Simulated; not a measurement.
Consider the formal exchange of groups at a Ti–N bond: `C[NH][Ti]([F])([F])[F]` + `CC(C)I` → `[F][Ti]([F])([F])[I]` + `CNC(C)C`.

Gas-phase electronic energies from the program, PBE0-D4/def2-TZVP geometries. CCSD(T)/CBS is the MP2 limit (def2-TZVPP, def2-QZVPP) plus CCSD(T) − MP2 in def2-TZVPP, frozen cores. Functionals use def2-TZVPP. def2 core potentials past Kr. For I, Ti outer-core shells are correlated without core-valence functions, which leaves a few kJ/mol of doubt a bond. Scalar relativity is left out up to krypton. One conformer a species, not always the lowest.

CCSD(T)/CBS gives -19.4 kJ/mol.

**Question.** Another level gave -29.2 kJ/mol. Which?
A. BLYP/def2-TZVPP
B. LDA (SPW92)/def2-TZVPP
C. r2SCAN0/def2-TZVPP
D. revPBE/def2-TZVPP

**Answer.** D. revPBE -29.2, r2SCAN0 -36.7, BLYP -24.7, LDA (SPW92) -42.2 kJ/mol.

**Question.** What do rigid-rotor, harmonic-oscillator terms from PBE0-D4/def2-TZVP frequencies (298.15 K, 1 bar) make of the CCSD(T)/CBS value? (Best estimate.)

**Answer.** The program gave: ΔZPE = +6.9 kJ/mol, ΔH = -14.2 kJ/mol, ΔS = -27 J/(mol·K), ΔG = -6.2 kJ/mol. Modes under 50 cm⁻¹ make the entropy rough.

Largest T1 diagnostic among the species: 0.023, so the coupled-cluster value is less sure than usual.

From BLYP to BHLYP (50 % exact exchange), in def2-TZVPP and without D4, ΔE moves by −6.8 kJ/mol. At CCSD(T), def2-SVP lies −18.9 kJ/mol from the extrapolated value and def2-TZVPP −7.9 kJ/mol.

CCSD(T)/CBS has its own doubt, a few kJ/mol and more with outer-core shells, so smaller differences from it don't rank the levels.

Wall-clock times of runs on species here (5 to 16 atoms): PBE0-D4/def2-TZVPP single point (4 runs), 2.2 to 4.9 s each; MP2/def2-QZVPP single point (4 runs), 14 to 34 s each; PBE0-D4/def2-TZVP relaxation (4 runs), 19 to 93 s each; CCSD(T)/def2-TZVPP single point (4 runs), 2.6 to 12 min each. They ran on 4 threads of Arm Neoverse V1 or Arm Neoverse V2 (where recorded). Some hosts were shared, and the program was a development build.
